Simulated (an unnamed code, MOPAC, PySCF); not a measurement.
Complex: H2 (SMILES [H][H]) (first 2 atoms) with C3H6O (SMILES CC(C)=O); geometry from B3LYP-D3(BJ)/def2-TZVP.
(charge 0, multiplicity 1):
```xyz
12

H     -0.348    -0.232    -0.370
H     -0.255    -0.432     0.342
C      0.478    -0.277     5.142
C      0.288     0.022     3.672
C      0.350     1.478     3.267
O      0.097    -0.857     2.864
H      1.469     0.053     5.464
H     -0.250     0.278     5.739
H      0.370    -1.343     5.323
H      0.252     1.574     2.189
H     -0.452     2.035     3.759
H      1.292     1.924     3.596
```

Counterpoise-corrected where a basis set is named; no monomer relaxation.

Rows in 6-31G* carry no dispersion term and start afresh at each structure (6-31G* with six Cartesian d functions). The state that AM1 reach isn't checked.

Run with the unnamed code (Gaussian orbitals); MOPAC for AM1 (differences of heats of formation); PySCF for 6-31G* rows, the dispersion terms.

Q: One of these levels gives -0.89 kcal/mol for the interaction energy. Name it.
A. revPBE-D4/def2-TZVPPD
B. AM1
C. SVWN5/def2-TZVPPD
D. HF/6-31G*

A: A, revPBE-D4/def2-TZVPPD. The others give -0.46 (AM1), 0.13 (HF/6-31G*), -1.76 (SVWN5/def2-TZVPPD)

The unnamed code is a first-principles code.
